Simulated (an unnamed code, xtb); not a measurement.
Final energies of Sn2Br2, multiplicity 1 in kcal/mol relative to the start "two intended bridges, folded", each level at its own relaxed geometry (xtb for GFN2-xTB, else the unnamed code in def2-TZVP with def2 ECPs; the unnamed code runs restricted). A star marks a level that ends at another structure (bonds, symmetry or shape) than PBE0-D3(BJ). An optimiser finds the nearest stationary point, so a lower structure may exist.

The structure taken as zero, at PBE0-D3(BJ)/def2-TZVP with def2 ECPs:

```xyz
4

Sn    -0.4617    -0.6010    -1.4279
Sn    -0.4617    -0.6010     1.4279
Br     1.9028    -0.5061     0.0000
Br    -0.9795     1.7080     0.0000
```
Charge 0, spin multiplicity 1.

Some of these ends are very flat (a mode under 20 cm⁻¹), so their symmetry is not resolved and earns no star.

| start | ends at PBE0-D3(BJ) as | GFN2-xTB | PBE0-D3(BJ) |
|---|---|---|---|
| two intended bridges, planar ring | network as at the start; planar, 4 bonds (2 Br with 2 neighbours, 2 Sn with 2 neighbours) (D2h) | 32.6 | 40.5 |
| twisted | three-dimensional, 5 bonds (2 Br with 2 neighbours, 2 Sn with 3 neighbours) (C2v); against the zero: nearly the same geometry | 0.4* | 0.0 |
| both ligands on one centre, atom Sn1 | network as at the start; planar, 3 bonds (2 Br with 1 neighbour, 1 Sn with 1 neighbour, 1 Sn with 3 neighbours) (C2v) | 31.9 | 37.7 |
| two intended bridges, folded | three-dimensional, 5 bonds (2 Br with 2 neighbours, 2 Sn with 3 neighbours) (C2v) | 0.0 | 0.0 |

* twisted, GFN2-xTB: network as at the start; a twisted (dihedral 103°) chain Br–Sn–Sn–Br (C2).

Spin–orbit coupling is left out, which matters for heavy atoms.

These singlets are restricted; the higher structures may have open shells.
